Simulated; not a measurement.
`OB(F)O[SiH3]` + `C#CN` → `C#CN[SiH3]` + `OB(O)F`  (ligand exchange at the Si–O bond)

Isolated molecules relaxed with PBE0-D4/def2-TZVP; ΔE leaves out vibrations. CCSD(T)/CBS is the MP2 limit (def2-TZVPP, def2-QZVPP) plus CCSD(T) − MP2 in def2-TZVPP, frozen cores. This one scheme is used for every species. Functionals use def2-TZVPP. Each species was taken in one conformer, which may not be the lowest.

`OB(F)O[SiH3]`:

```xyz
9

O     1.186   -0.661   -1.125
B     1.166    0.428   -0.312
F     2.216    1.251   -0.271
O     0.097    0.699    0.463
Si   -1.348   -0.082    0.664
H     2.000   -0.747   -1.626
H    -2.115    0.706    1.655
H    -1.120   -1.457    1.174
H    -2.084   -0.137   -0.623
```

`C#CN`:

Cartesian coordinates in Å:
```
C -1.357 -0.088 -0.491
C -0.207 -0.016 -0.148
N 1.096 0.063 0.171
H -2.374 -0.151 -0.791
H 1.378 0.932 0.598
H 1.464 -0.739 0.660
```

`C#CN[SiH3]`:

Cartesian coordinates in Å:
```
C 0.542 -0.407 2.264
C 0.320 0.159 1.227
N 0.062 0.736 0.048
Si -0.359 -0.161 -1.383
H 0.742 -0.897 3.186
H 0.121 1.742 0.026
H -0.548 0.864 -2.439
H 0.728 -1.102 -1.754
H -1.609 -0.934 -1.175
```

`OB(O)F`:

```xyz
6

O     0.259   -0.863    0.653
B    -0.255    0.109   -0.148
O     0.507    1.127   -0.605
F    -1.539    0.082   -0.505
H    -0.388   -1.525    0.905
H     1.416    1.070   -0.301
```

CCSD(T)/CBS gives +9.0 kcal/mol.

(1) Another level gave +8.3 kcal/mol. Which?
A. HF/def2-TZVPP
B. PBE0/def2-TZVPP
C. CAM-B3LYP-D4/def2-TZVPP
D. revPBE-D4/def2-TZVPP

Largest T1 diagnostic among the species: 0.012.

## Answers

(1) B. PBE0 8.3, CAM-B3LYP-D4 9.7, revPBE-D4 7.3, HF/def2-TZVPP 11.4 kcal/mol.

In def2-TZVPP, CCSD(T) changes the Hartree–Fock value by −2.4 kcal/mol (the triples alone add −0.3 kcal/mol) and MP2 changes it by −2.9 kcal/mol. Leaving LDA and LC-ωPBE aside and taking each functional with its dispersion term where it has one, the values, not all of them listed here, spread over 2.8 kcal/mol, from revPBE-D4 to BHLYP-D4.

CCSD(T)/CBS has its own doubt, a few kJ/mol and more with outer-core shells, so smaller differences from it don't rank the levels.

Wall-clock times of runs on species here (6 to 9 atoms): revPBE-D4/def2-TZVPP single point (4 runs), 0.5 to 4.4 s each; PBE0-D4/def2-TZVPP single point (4 runs), 0.6 to 6 s each; CAM-B3LYP-D4/def2-TZVPP single point (4 runs), 0.65 to 7.5 s each; MP2/def2-QZVPP single point (3 runs), 6 to 42 s each; CCSD(T)/def2-TZVPP single point (4 runs), 3.3 s to 4.7 min each; CCSD(T)/def2-QZVPP single point, 2.9 min. They ran on 2 threads of AMD EPYC 7B13 (where recorded). Some hosts were shared with other jobs. The program was a development build.
